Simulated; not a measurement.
Coulomb parameter of the 5f shell of the curium ion Cm+ in the model configuration [Rn] 5f7.5 7s1.5, as a second difference U = [E(n + 0.25) + E(n - 0.25) - 2 E(n)] / (0.25)^2 with all orbitals relaxed. "Bare": the charge of the atom changes with n. "Screened": the 7s shell takes up the change at fixed total charge, which measures U(5f,5f) + U(7s,7s) - 2 U(5f,7s). All-electron calculation, Dirac Kohn-Sham, LDA (Slater exchange, Perdew-Wang correlation), spin-unpolarised, spherical densities, finite nucleus; open shells are shared between the two j in proportion to 2j + 1; Fermi nuclear charge, rms radius 5.8153 fm. Program: a radial shooting solver on a logarithmic mesh with Libxc functionals.

| case | configuration | E - E(n) (eV) |
|---|---|---|
| start | [Rn] 5f7.5 7s1.5 | 0.000 |
| bare +0.25 | [Rn] 5f7.75 7s1.5 | -2.624 |
| bare -0.25 | [Rn] 5f7.25 7s1.5 | 3.384 |
| screened +0.25 | [Rn] 5f7.75 7s1.25 | -0.360 |
| screened -0.25 | [Rn] 5f7.25 7s1.75 | 0.591 |

U(bare) = 12.157 eV, U(screened by 7s) = 3.695 eV.

Cost: 5 timed runs behind this took 0.23 s of wall time each, on one thread (processor not recorded).
